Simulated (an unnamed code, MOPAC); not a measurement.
Enthalpy of formation at 298 K: 6 cases among silicon compounds with O, N or halogens, in kcal/mol, species as SMILES. Conventions: dispersion terms only where a functional's name holds one; non-relativistic; 6-31G* and kin with 6d, 5d where marked; frozen cores in correlated levels; UHF or UKS for open shells; no spin-orbit coupling. CBS marks a two-point X^-3 extrapolation of the correlation energy; Hartree-Fock from the larger set. The bracket is a focal-point correction in the basis named. First-principles rows: single points at B3LYP-D3(BJ) geometries (unnamed code), with unscaled harmonic terms from B3LYP/6-31G* (unnamed code) at its own minima, enthalpies of formation by atomisation with measured atoms. Semi-empirical rows: MOPAC heats of formation at their own minima for 298 K.

Coupled cluster (unnamed code) is a level with limits of its own, used here on species with T1 under 0.025 (0.045 for open shells) and stable references: (a) RI-MP2/CBS(aug-cc-pV(T+d)Z,aug-cc-pV(Q+d)Z)+[CCSD(T)-MP2]/aug-cc-pV(T+d)Z; (b) CCSD(T)/CBS(aug-cc-pV(T+d)Z,aug-cc-pV(Q+d)Z); (c) CCSD(T)/CBS(cc-pV(T+d)Z,cc-pV(Q+d)Z).

```tsv
species	atoms	coupled cluster	difference of AM1 (MOPAC)	difference of PM6 (MOPAC)	difference of MNDO (MOPAC)	difference of SVWN5/6-31G* (unnamed code)	difference of B3LYP/cc-pVDZ (unnamed code)	difference of PBE/def2-TZVPD (unnamed code)	difference of PBE0/def2-TZVPD (unnamed code)
O=[Si]=O [dioxosilane]	3	-68.9 (b)	1.4	7.0	46.0	-45.8	34.7	-11.3	13.3
[SiH2](Cl)[SiH2]Cl [chloro(chlorosilyl)silane]	8	-69.8 (b)	2.4	9.8	2.2	-46.9	35.7	12.9	13.0
[SiH](N)(N)N	11	-64.1 (b)	-10.2	13.0	6.4	-98.3	44.8	-4.5	13.5
C=C[Si](O)(O)O [ethenyl(trihydroxy)silane]	12	-225.5 (c)	13.1	1.7	-4.6	-148.0	65.5	-6.4	19.7
C=C[SiH2][SiH2]Cl [chloro(ethenylsilyl)silane]	12	-12.3 (b)	-6.4	-5.3	-7.4	-110.0	38.1	1.8	8.9
C[SiH2]N[SiH](C)C	19	-66.0 (a)	-8.9	-5.8	-18.0	-178.9	61.0	6.4	16.7
```

```
level                     cases  mean signed difference  mean absolute difference  median absolute difference  largest absolute difference
------------------------  -----  ----------------------  ------------------------  --------------------------  ---------------------------
AM1 (MOPAC)                   6                   -1.43                      7.07                        7.65                         13.1
PM6 (MOPAC)                   6                    3.40                      7.10                        6.40                         13.0
MNDO (MOPAC)                  6                    4.10                     14.10                        6.90                         46.0
SVWN5/6-31G* (unnamed code)         6                 -104.65                    104.65                      104.15                        178.9
B3LYP/cc-pVDZ (unnamed code)        6                   46.63                     46.63                       41.45                         65.5
PBE/def2-TZVPD (unnamed code)       6                   -0.18                      7.22                        6.40                         12.9
PBE0/def2-TZVPD (unnamed code)      6                   14.18                     14.18                       13.40                         19.7
```

AM1 lies above in 3 of 6 cases and within 2 kcal/mol in 1; mean signed difference -1.43 kcal/mol, mean absolute 7.07 kcal/mol (4.67 over the 3 cases of up to 11 atoms, 9.47 over the larger). These figures hold for the species listed.

How the rows were picked: cases drawn at random among the computed members of the class with clean coupled-cluster diagnostics. The batch they came from held 38 cases of this property in the class: 3 with a tabulated value, 34 with clean coupled cluster alone, 1 with neither, which enter no statistics. The levels are drawn from those run on every case listed, the commonest habits more often. No case is left out for the size of its miss. Left out are saddle points of the reference geometry, anions that the best level run finds unbound, excited spin states, species near biochemistry, 298 K rows of species without real B3LYP wavenumbers, cases with under five habitual levels, runs that failed or that the program found above a lower state of the same kind, table entries that another table contradicts, and a share of species set aside by lot.
